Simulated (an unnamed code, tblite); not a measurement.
Removing and adding an electron: (Me)3Zr-NH-SiH3 (C₃H₁₃NSiZr). Charge 0, multiplicity 1. Geometry: PBE-D4/def2-SVP. The unnamed code, gas phase; energy differences of separate SCF runs; the oxidised species was run as a doublet alone; the reduced species was run as a doublet alone.

```
atom   x (Å)   y (Å)   z (Å)
 Zr1   0.126   0.360  -0.326
  C2  -0.671   1.649   1.308
  C3   0.310   1.569  -2.190
  C4   2.154  -0.325   0.288
  N5  -1.098  -1.265  -0.563
 Si6  -1.336  -2.351   0.796
  H7  -0.076   1.518   2.241
  H8  -1.736   1.460   1.563
  H9  -0.581   2.719   1.006
 H10  -0.664   1.664  -2.724
 H11   1.040   1.122  -2.902
 H12   0.659   2.603  -1.963
 H13   2.912   0.186  -0.352
 H14   2.356  -0.027   1.342
 H15   2.330  -1.419   0.209
 H16  -1.592  -1.509  -1.431
 H17  -2.772  -2.443   1.247
 H18  -0.845  -3.754   0.536
 H19  -0.517  -1.756   1.915
```

In the def2 sets Zr takes a core potential; there is no spin–orbit coupling. The xTB rows come from tblite. HOMO above LUMO, or a gap near zero within one spin, warns that the state may not be the lowest or that an electron is smeared out.

```csv
level,−HOMO (eV),vertical IE (eV),−LUMO (eV),vertical EA (eV),HOMO–LUMO gap (eV),IE − EA (eV),remarks
GFN1-xTB,10.68,13.05,8.46,5.78,2.22,7.26,–
PBE-D4/def2-TZVPD,5.96,–,1.95,-0.30,4.01,–,"HOMO above zero (-1 doublet), gap within one spin near zero (-1 doublet)"
r2SCAN-D4/def2-TZVPD,6.21,–,1.66,-0.54,4.55,–,HOMO above zero (-1 doublet)
PBE0-D4/def2-TZVPD,7.24,–,0.94,-0.46,6.30,–,HOMO above zero (-1 doublet)
```

Q: Estimate the rows for GFN2-xTB, PBE-D4/def2-TZVP, r2SCAN-D4/def2-TZVP, PBE0-D4/def2-TZVP.

A: 
```
              level  −HOMO (eV)  vertical IE (eV)  −LUMO (eV)  vertical EA (eV)  HOMO–LUMO gap (eV)  IE − EA (eV)                                     remarks
           GFN2-xTB        9.05             11.53        6.78              4.17                2.28          7.36                                           –
   PBE-D4/def2-TZVP        5.94              8.41        1.93                 –                4.01             –  gap within one spin near zero (+1 doublet)
r2SCAN-D4/def2-TZVP        6.21              8.57        1.66                 –                4.55             –  gap within one spin near zero (+1 doublet)
  PBE0-D4/def2-TZVP        7.23              8.87        0.93                 –                6.30             –                                           –
```

   A HOMO above zero means that the electron is unbound at that level or that self-interaction error raises the level; the energy of removing that electron tells which. Raw xTB energy differences between charge states are shifted by several eV; the methods need an empirical correction for them. A negative affinity means that the extra electron isn't bound; its size then hangs on the basis.

Wall times with 19 atoms in the input: PBE-D4/def2-TZVP single point in the unnamed code (2 runs), 2.5 to 5.5 s each on 4 threads; PBE-D4/def2-TZVPD single point in the unnamed code (2 runs), 2.9 to 16 s each on 4 threads; r2SCAN-D4/def2-TZVP single point in the unnamed code (2 runs), 3.4 to 18 s each on 4 threads; PBE0-D4/def2-TZVP single point in the unnamed code (2 runs), 3 to 19 s each on 4 threads; r2SCAN-D4/def2-TZVPD single point in the unnamed code (2 runs), 4.8 to 27 s each on 4 threads; PBE0-D4/def2-TZVPD single point in the unnamed code (2 runs), 4.5 to 83 s each on 4 threads. They ran on Intel Xeon 6975P-C. The hosts were shared with other jobs. The unnamed code was a development build.
